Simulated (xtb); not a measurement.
xtb was given this input:
```
$ xtb mol.xyz --gfn 2 --chrg 1 --uhf 2 --json

# file mol.xyz
16

C      0.45442665     1.88359262     0.88517973
N      0.76851373     0.83175148     0.32971994
C     -0.05620880    -0.25569341    -0.12075115
C      0.42485553    -1.51375230     0.61128314
C      0.18373579    -0.40343272    -1.62760514
C     -1.54427029    -0.01227668     0.16022372
H      1.19965353     2.61297469     1.16664007
H      0.26563510    -1.40942486     1.68218002
H     -0.12139352    -2.38426540     0.25782081
H      1.48634683    -1.66779021     0.43333826
H     -0.36583911    -1.25863080    -2.01194923
H     -0.14710987     0.49120267    -2.15031362
H      1.24304071    -0.54740271    -1.82585136
H     -1.70550430     0.11184399     1.22835626
H     -1.87493762     0.89205855    -0.34489642
H     -2.13472114    -0.85345131    -0.19334609
```

Q: What total energy does GFN2-xTB (xtb) give?

A: -18.0957 Eh

Q: Predict the partial charges in atom order from GFN2-xTB.

A: C1 0.00, N2 -0.05, C3 0.14, C4 -0.11, C5 -0.11, C6 -0.12, H7 0.15, H8 0.13, H9 0.11, H10 0.13, H11 0.11, H12 0.13, H13 0.13, H14 0.13, H15 0.13, H16 0.11
